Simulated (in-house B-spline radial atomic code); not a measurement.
Orbital energies and mean radii along the 82-electron series, configuration 1s2 2s2 2p6 3s2 3p6 3d10 4s2 4p6 4d10 4f14 5s2 5p6 5d10 6s2 6p1/2(2). The effective charge is n√(-2ε), a non-relativistic measure. Computed with a radial B-spline atomic code at the basis-set limit: Dirac-Hartree-Fock, jj configuration that fills j = l - 1/2 first, finite nuclei.

```tsv
ion	Z	energy of 6p1/2 (Eh)	mean radius of 6p1/2 (bohr)	energy of 4f5/2 (Eh)	mean radius of 4f5/2 (bohr)	effective charge of 6p1/2
Pb	82	-0.2538	3.1318	-5.8989	0.44896	4.2748
Bi+	83	?	?	?	?	?
Po2+	84	?	?	?	?	?
At3+	85	-1.4335	2.1426	-9.4157	0.41364	10.159
Rn4+	86	-1.9292	1.9845	-10.769	0.4032	11.786
Fr5+	87	-2.4695	1.8563	-12.203	0.39332	13.334
Ra6+	88	-3.0526	1.7489	-13.715	0.38396	14.825
Ac7+	89	?	?	?	?	?
Th8+	90	-4.3425	1.5763	-16.96	0.36662	17.682
Pa9+	91	-5.0476	1.505	-18.691	0.35857	19.064
U10+	92	-5.7922	1.4411	-20.493	0.35089	20.422
Np11+	93	-6.5759	1.3834	-22.364	0.34355	21.759
Pu12+	94	-7.3984	1.3308	-24.304	0.33653	23.08
Am13+	95	-8.2597	1.2826	-26.312	0.32981	24.386
```

Problem. Fill in the row of Bi+.

Solution. energy of 6p1/2 (Eh): -0.58918; mean radius of 6p1/2 (bohr): 2.6383; energy of 4f5/2 (Eh): -6.97; mean radius of 4f5/2 (bohr): 0.43645; effective charge of 6p1/2: 6.5132.

Problem. Fill in the row of Po2+.

Solution. energy of 6p1/2 (Eh): -0.98535; mean radius of 6p1/2 (bohr): 2.3478; energy of 4f5/2 (Eh): -8.1469; mean radius of 4f5/2 (bohr): 0.4247; effective charge of 6p1/2: 8.4229.

Problem. Fill in the row of Ac7+.

Solution. energy of 6p1/2 (Eh): -3.6773; mean radius of 6p1/2 (bohr): 1.6568; energy of 4f5/2 (Eh): -15.301; mean radius of 4f5/2 (bohr): 0.37507; effective charge of 6p1/2: 16.272.

Problem. How does the screening of 6p1/2 change?

Solution. Z less the effective charge goes from 77.73 at Z = 82 to 70.61 at Z = 95; as the effective charge is taken from the energy by the non-relativistic formula, relativistic binding enters this too.

Timing: 14 timed runs behind this needed 0.98 to 2 s of wall time each (median 1.5 s), on one thread (processor not recorded).
